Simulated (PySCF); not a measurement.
PySCF input (BP86/def2-TZVPD):

```python
from pyscf import gto, scf, dft

mol = gto.M(
    atom='''
    Si    0.10725614   -0.16236848    0.52794214
    F    -0.37054100    1.41778715    0.20037954
    F     1.30399675   -0.24843199   -0.65226300
    F    -1.10029864   -0.91678197   -0.36935988
    ''',
    basis='def2-tzvpd',
    charge=-1,
    spin=0,
    verbose=4,
)

mf = dft.RKS(mol, xc='bp86').density_fit(auxbasis='def2-universal-jkfit')
mf.grids.level = 3
mf.conv_tol = 1e-9
mf.max_cycle = 100
mf.max_memory = 1500
mf.kernel()
if not mf.converged:
    mf = mf.newton()
    mf.kernel(mf.make_rdm1())
mf.analyze()
```

End of the output:

```
Extra cycle  E= -589.424037831691  delta_E= 5.18e-10  |g|= 6.5e-05  |ddm|= 4.31e-05
converged SCF energy = -589.424037831691
**** SCF Summaries ****
Total Energy =                        -589.424037831691066
Nuclear Repulsion Energy =             170.054440285437437
One-electron Energy =                -1168.621694072124910
Two-electron Energy =                  409.143215954996435
Two-electron Coulomb Energy =          461.765718716368042
DFT Exchange-Correlation Energy =      -52.622502761371599
HOMO-LUMO gap [eV] =                     4.321408675310904
**** MO energy ****
MO #1   energy= -65.2850862742531  occ= 2
MO #2   energy= -24.0516497023935  occ= 2
MO #3   energy= -24.0516324136479  occ= 2
MO #4   energy= -24.0516164309115  occ= 2
MO #5   energy= -4.88073504933707  occ= 2
MO #6   energy= -3.2928561511846   occ= 2
MO #7   energy= -3.29285606372856  occ= 2
MO #8   energy= -3.28764409265565  occ= 2
MO #9   energy= -0.875163853026594 occ= 2
MO #10  energy= -0.849073223432062 occ= 2
MO #11  energy= -0.849065169849618 occ= 2
MO #12  energy= -0.287191902928306 occ= 2
MO #13  energy= -0.214638542129632 occ= 2
MO #14  energy= -0.214633080264022 occ= 2
MO #15  energy= -0.186479872686558 occ= 2
MO #16  energy= -0.167108204142589 occ= 2
MO #17  energy= -0.167106206490132 occ= 2
MO #18  energy= -0.137711809414832 occ= 2
MO #19  energy= -0.137706668897111 occ= 2
MO #20  energy= -0.12818724350438  occ= 2
MO #21  energy= 0.00209603182301521 occ= 2
MO #22  energy= 0.160904872803579  occ= 0
MO #23  energy= 0.163842921234045  occ= 0
MO #24  energy= 0.163843210250597  occ= 0
MO #25  energy= 0.186241597915174  occ= 0
MO #26  energy= 0.213071319474396  occ= 0
MO #27  energy= 0.213072036682891  occ= 0
MO #28  energy= 0.255498436473534  occ= 0
MO #29  energy= 0.255498741321072  occ= 0
MO #30  energy= 0.259674879804509  occ= 0
MO #31  energy= 0.278672081729652  occ= 0
MO #32  energy= 0.278672559520746  occ= 0
MO #33  energy= 0.287839676982343  occ= 0
MO #34  energy= 0.310247840922536  occ= 0
MO #35  energy= 0.310247935753483  occ= 0
MO #36  energy= 0.317398173298775  occ= 0
MO #37  energy= 0.31872415061889   occ= 0
MO #38  energy= 0.318724985601008  occ= 0
MO #39  energy= 0.350282864429314  occ= 0
MO #40  energy= 0.411063783388762  occ= 0
MO #41  energy= 0.472141432795483  occ= 0
MO #42  energy= 0.472142802563165  occ= 0
MO #43  energy= 0.500997244955729  occ= 0
MO #44  energy= 0.50099795931289   occ= 0
MO #45  energy= 0.506034945083179  occ= 0
MO #46  energy= 0.520412570106763  occ= 0
MO #47  energy= 0.54525616715553   occ= 0
MO #48  energy= 0.545257472827148  occ= 0
MO #49  energy= 0.583427639142443  occ= 0
MO #50  energy= 0.601454286027138  occ= 0
MO #51  energy= 0.648568509902873  occ= 0
MO #52  energy= 0.648572083700519  occ= 0
MO #53  energy= 0.727020459970642  occ= 0
MO #54  energy= 0.727021820631159  occ= 0
MO #55  energy= 0.747454873007239  occ= 0
MO #56  energy= 0.773915202096311  occ= 0
MO #57  energy= 0.773916242857345  occ= 0
MO #58  energy= 0.776705427031437  occ= 0
MO #59  energy= 0.786136596429289  occ= 0
MO #60  energy= 0.78613986855017   occ= 0
MO #61  energy= 0.787541091636269  occ= 0
MO #62  energy= 0.787541745786201  occ= 0
MO #63  energy= 0.790488644204554  occ= 0
MO #64  energy= 0.853408753588792  occ= 0
MO #65  energy= 0.85341219816583   occ= 0
MO #66  energy= 0.917456365291542  occ= 0
MO #67  energy= 1.02062260851352   occ= 0
MO #68  energy= 1.02062469239519   occ= 0
MO #69  energy= 1.06997276220956   occ= 0
MO #70  energy= 1.13706336710797   occ= 0
MO #71  energy= 1.13706917055557   occ= 0
MO #72  energy= 1.18682973629909   occ= 0
MO #73  energy= 1.18683187835175   occ= 0
MO #74  energy= 1.19993964814504   occ= 0
MO #75  energy= 1.2070352136023    occ= 0
MO #76  energy= 1.22432705974      occ= 0
MO #77  energy= 1.22649025552553   occ= 0
MO #78  energy= 1.22649114745348   occ= 0
MO #79  energy= 1.24715318134064   occ= 0
MO #80  energy= 1.24715652492345   occ= 0
MO #81  energy= 1.31187852434571   occ= 0
MO #82  energy= 1.35276900243291   occ= 0
MO #83  energy= 1.52978211056609   occ= 0
MO #84  energy= 1.53555386192868   occ= 0
MO #85  energy= 1.53555831619199   occ= 0
MO #86  energy= 1.55004758271839   occ= 0
MO #87  energy= 1.55005328327472   occ= 0
MO #88  energy= 1.68457485999611   occ= 0
MO #89  energy= 1.73217339432686   occ= 0
MO #90  energy= 1.73217866768964   occ= 0
MO #91  energy= 1.78699490088526   occ= 0
MO #92  energy= 1.95133779053509   occ= 0
MO #93  energy= 1.9513393075162    occ= 0
MO #94  energy= 2.36687668829007   occ= 0
MO #95  energy= 2.387529764457     occ= 0
MO #96  energy= 2.38753215169803   occ= 0
MO #97  energy= 2.39703888743917   occ= 0
MO #98  energy= 2.397040361139     occ= 0
MO #99  energy= 2.40384479428399   occ= 0
MO #100 energy= 2.52063137217706   occ= 0
MO #101 energy= 2.52063212485942   occ= 0
MO #102 energy= 2.52149498665083   occ= 0
MO #103 energy= 2.63054576320773   occ= 0
MO #104 energy= 2.70861018507836   occ= 0
MO #105 energy= 2.76222069204947   occ= 0
MO #106 energy= 2.76222753111584   occ= 0
MO #107 energy= 2.90679919296268   occ= 0
[...]
```

It need not be the lowest isomer of its formula. Whether it binds its extra electron was not tested at this geometry.
